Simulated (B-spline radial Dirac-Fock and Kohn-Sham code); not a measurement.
**Magnetic form factor of the 5f shell of No³⁺**

System: No³⁺ in the configuration [Rn] 5f11 7s2 (an excited configuration).

These are calculated numbers from a radial B-spline solver; the model is configuration-average Dirac-Fock orbitals. ⟨j_K⟩ is the integral of the 5f radial density with the spherical Bessel function j_K(4πsr), s = sin θ/λ.

Hund's rules give S = 3/2, L = 6, J = 15/2 for 5f11, so g = 1.200, and the dipole approximation is F = ⟨j0⟩ + C₂⟨j2⟩ with C₂ = (2 − g)/g = 0.667.

```
s (Å⁻¹)     ⟨j0⟩     ⟨j2⟩    ⟨j4⟩    ⟨j6⟩  F (dipole)
      0   1.0000   0.0000  0.0000  0.0000      1.0000
   0.03   0.9930   0.0028  0.0000  0.0000      0.9949
   0.04   0.9877   0.0049  0.0000  0.0000      0.9909
   0.06   0.9724   0.0109  0.0001  0.0000      0.9797
   0.07   0.9627   0.0148  0.0001  0.0000      0.9726
   0.09   0.9392   0.0240  0.0003  0.0000      0.9551
   0.12   0.8946   0.0411  0.0008  0.0000      0.9220
   0.15   0.8406   0.0612  0.0018  0.0000      0.8814
   0.19   0.7574   0.0909  0.0043  0.0002      0.8181
   0.24   0.6430   0.1288  0.0097  0.0005      0.7289
   0.31   0.4797   0.1754  0.0218  0.0019      0.5966
   0.39   0.3112   0.2102  0.0409  0.0054      0.4514
    0.5   0.1374   0.2210  0.0704  0.0144      0.2847
   0.64   0.0171   0.1872  0.1006  0.0311      0.1419
   0.81  -0.0235   0.1184  0.1137  0.0523      0.0554
   1.04  -0.0041   0.0405  0.0959  0.0694      0.0229
   1.33   0.0259  -0.0011  0.0526  0.0664      0.0251
```

Radial moments of the shell: ⟨r²⟩ = 1.054, ⟨r⁴⟩ = 2.008, ⟨r⁶⟩ = 6.521 in powers of bohr.
